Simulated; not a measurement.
`CCCCCCCC[Si](C)(C)Cl` with charge +1. The state is a doublet with charge 1. Geometry PBE-D4/def2-SVP, that of the neutral singlet; atoms count from 1.

| atom | x (Å) | y (Å) | z (Å) |
| --- | --- | --- | --- |
| C1 | 2.7025 | 2.9112 | -2.4074 |
| C2 | 1.7055 | 3.3570 | -1.3341 |
| C3 | 2.1263 | 3.0162 | 0.1049 |
| C4 | 2.3399 | 1.5238 | 0.4014 |
| C5 | 1.1058 | 0.6427 | 0.1777 |
| C6 | 1.3135 | -0.8176 | 0.5947 |
| C7 | 0.1212 | -1.7446 | 0.3126 |
| C8 | -1.1609 | -1.3900 | 1.0832 |
| Si9 | -2.6038 | -2.5835 | 0.8369 |
| C10 | -4.0977 | -2.0564 | 1.8534 |
| C11 | -3.0442 | -2.7855 | -0.9828 |
| Cl12 | -1.9787 | -4.4726 | 1.5441 |
| H13 | 3.7148 | 3.3269 | -2.2153 |
| H14 | 2.8034 | 1.8067 | -2.4484 |
| H15 | 2.3899 | 3.2489 | -3.4166 |
| H16 | 1.5582 | 4.4568 | -1.4043 |
| H17 | 0.7077 | 2.9136 | -1.5485 |
| H18 | 3.0646 | 3.5655 | 0.3437 |
| H19 | 1.3578 | 3.4143 | 0.8050 |
| H20 | 3.1843 | 1.1318 | -0.2092 |
| H21 | 2.6700 | 1.4167 | 1.4586 |
| H22 | 0.8085 | 0.6705 | -0.8953 |
| H23 | 0.2477 | 1.0778 | 0.7381 |
| H24 | 1.5584 | -0.8579 | 1.6809 |
| H25 | 2.2100 | -1.2172 | 0.0700 |
| H26 | -0.0896 | -1.7380 | -0.7811 |
| H27 | 0.4080 | -2.7902 | 0.5576 |
| H28 | -1.5312 | -0.3784 | 0.7990 |
| H29 | -0.9520 | -1.3405 | 2.1758 |
| H30 | -3.8375 | -1.9792 | 2.9283 |
| H31 | -4.4656 | -1.0653 | 1.5133 |
| H32 | -4.9254 | -2.7868 | 1.7506 |
| H33 | -3.8817 | -3.5008 | -1.1088 |
| H34 | -3.3512 | -1.8104 | -1.4166 |
| H35 | -2.1784 | -3.1654 | -1.5613 |

(1) Estimate the Mulliken populations of the heavy atoms from the PBE0/def2-SVP orbitals of the program.

(2) Where does the spin sit?

(3) And the Mayer bond orders between heavy atoms (over 0.3)?

Results:

(1) 
```tsv
atom	charge (e)	spin (α − β)
C1	-0.11	0.01
C2	-0.13	0.02
C3	-0.07	0.04
C4	-0.08	0.05
C5	-0.12	0.03
C6	-0.06	0.08
C7	-0.08	0.04
C8	-0.29	0.24
Si9	0.59	0.05
C10	-0.32	0.04
C11	-0.33	0.06
Cl12	-0.15	0.18
```
Mulliken values depend strongly on the basis.

(2) Summed by element: C 0.60, Si 0.05, Cl 0.18, H 0.17, of 1 unpaired in all. Largest on single atoms: C8 0.24, Cl12 0.18, C6 0.08.

(3) C1–C2 1.08 (1.53 Å); C2–C3 1.08 (1.54 Å); C3–C4 1.04 (1.54 Å); C4–C5 1.03 (1.53 Å); C5–C6 1.06 (1.53 Å); C6–C7 1.00 (1.54 Å); C7–C8 1.06 (1.54 Å); C8–Si9 0.80 (1.89 Å); Si9–C10 1.04 (1.88 Å); Si9–C11 1.03 (1.88 Å); Si9–Cl12 1.07 (2.11 Å).
